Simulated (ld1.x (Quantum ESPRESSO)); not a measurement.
## Logarithmic derivatives: Yb, RRKJ

ytterbium, norm-conserving RRKJ (Kleinman–Bylander form), made with ld1.x (Quantum ESPRESSO) 7.5 (PBEsol, scalar-relativistic). Core [Kr] 4d10 4f14, reference 5s2 5p6 5d0 6s1.5 6p0.5. Waves: 5p (bound): rc 2.35 bohr; 5d (bound, empty): rc 2.10 bohr; 5s (bound): rc 1.10 bohr. Local part: the s channel. Core correction: a·sin(br)/r model core, default radius (core density twice the valence density).

Occupied shells without a wave of their own: 6p, 6s. They enter only through the test configuration that unscreens the potential, and ld1.x also counts them in the model core charge.

The phase is arctan(r·u′/u) with u = r·R(r), unwrapped; energies in Ry, scanned from -6 to 5 Ry. A pole is an energy at which the radial function vanishes at the test radius. The pseudo phase is shifted by a multiple of π to meet the all-electron one at the reference energy, and phase errors are pseudo minus all-electron; the curves can meet again beyond the range given. Levels narrower than the energy grid can be missing from the lists of poles.

```tsv
channel	radius (bohr)	reference energy (Ry)	poles, all-electron	poles, pseudo	unbroken range about the reference energy with phases within 0.05 rad	phase error 1 Ry above the reference energy (rad)
s	2.54	-4.10	-4.01, 3.76	-4.01, 3.62	the whole range	-0.000
p	2.54	-2.08	-1.80	-1.80	below 1.0	-0.002
d	2.54	-0.09	1.18	1.18	the whole range	-0.000
```

ld1.x takes every shell without a wave as core, so the model core holds the 6p, 6s electrons as well and exchange and correlation see them twice. This cancels in the reference configuration, but the file is broken for other ones, and its errors say nothing about a proper core correction.

Phases in the s channel:

```json
{"E (Ry)": "-6.00", "all-electron": "1.383", "pseudo": "1.383"}
{"E (Ry)": "-5.74", "all-electron": "1.375", "pseudo": "1.375"}
{"E (Ry)": "-5.48", "all-electron": "1.366", "pseudo": "1.366"}
{"E (Ry)": "-5.22", "all-electron": "1.354", "pseudo": "1.354"}
{"E (Ry)": "-4.96", "all-electron": "1.337", "pseudo": "1.337"}
{"E (Ry)": "-4.70", "all-electron": "1.308", "pseudo": "1.308"}
{"E (Ry)": "-4.44", "all-electron": "1.231", "pseudo": "1.231"}
{"E (Ry)": "-4.18", "all-electron": "-0.274", "pseudo": "-0.277"}
{"E (Ry)": "-3.92", "all-electron": "-1.648", "pseudo": "-1.648"}
{"E (Ry)": "-3.66", "all-electron": "-1.725", "pseudo": "-1.725"}
{"E (Ry)": "-3.40", "all-electron": "-1.758", "pseudo": "-1.758"}
{"E (Ry)": "-3.14", "all-electron": "-1.780", "pseudo": "-1.780"}
{"E (Ry)": "-2.88", "all-electron": "-1.800", "pseudo": "-1.800"}
{"E (Ry)": "-2.62", "all-electron": "-1.819", "pseudo": "-1.819"}
{"E (Ry)": "-2.36", "all-electron": "-1.840", "pseudo": "-1.840"}
{"E (Ry)": "-2.10", "all-electron": "-1.863", "pseudo": "-1.863"}
{"E (Ry)": "-1.84", "all-electron": "-1.890", "pseudo": "-1.890"}
{"E (Ry)": "-1.58", "all-electron": "-1.922", "pseudo": "-1.923"}
{"E (Ry)": "-1.32", "all-electron": "-1.963", "pseudo": "-1.964"}
{"E (Ry)": "-1.06", "all-electron": "-2.016", "pseudo": "-2.018"}
{"E (Ry)": "-0.80", "all-electron": "-2.088", "pseudo": "-2.092"}
{"E (Ry)": "-0.54", "all-electron": "-2.192", "pseudo": "-2.199"}
{"E (Ry)": "-0.28", "all-electron": "-2.350", "pseudo": "-2.363"}
{"E (Ry)": "-0.02", "all-electron": "-2.606", "pseudo": "-2.630"}
{"E (Ry)": "0.24", "all-electron": "-3.007", "pseudo": "-3.048"}
{"E (Ry)": "0.50", "all-electron": "-3.498", "pseudo": "-3.545"}
{"E (Ry)": "0.76", "all-electron": "-3.898", "pseudo": "-3.934"}
{"E (Ry)": "1.02", "all-electron": "-4.153", "pseudo": "-4.178"}
{"E (Ry)": "1.28", "all-electron": "-4.311", "pseudo": "-4.329"}
{"E (Ry)": "1.54", "all-electron": "-4.414", "pseudo": "-4.429"}
{"E (Ry)": "1.80", "all-electron": "-4.487", "pseudo": "-4.499"}
{"E (Ry)": "2.06", "all-electron": "-4.540", "pseudo": "-4.550"}
{"E (Ry)": "2.32", "all-electron": "-4.581", "pseudo": "-4.591"}
{"E (Ry)": "2.58", "all-electron": "-4.614", "pseudo": "-4.623"}
{"E (Ry)": "2.84", "all-electron": "-4.641", "pseudo": "-4.650"}
{"E (Ry)": "3.10", "all-electron": "-4.665", "pseudo": "-4.673"}
{"E (Ry)": "3.36", "all-electron": "-4.685", "pseudo": "-4.694"}
{"E (Ry)": "3.62", "all-electron": "-4.703", "pseudo": "-4.712"}
{"E (Ry)": "3.88", "all-electron": "-4.720", "pseudo": "-4.729"}
{"E (Ry)": "4.14", "all-electron": "-4.736", "pseudo": "-4.745"}
{"E (Ry)": "4.40", "all-electron": "-4.750", "pseudo": "-4.761"}
{"E (Ry)": "4.66", "all-electron": "-4.765", "pseudo": "-4.777"}
{"E (Ry)": "4.92", "all-electron": "-4.780", "pseudo": "-4.793"}
```

Time and hardware: the calculation behind this took 2.6 s on one thread (processor not recorded).
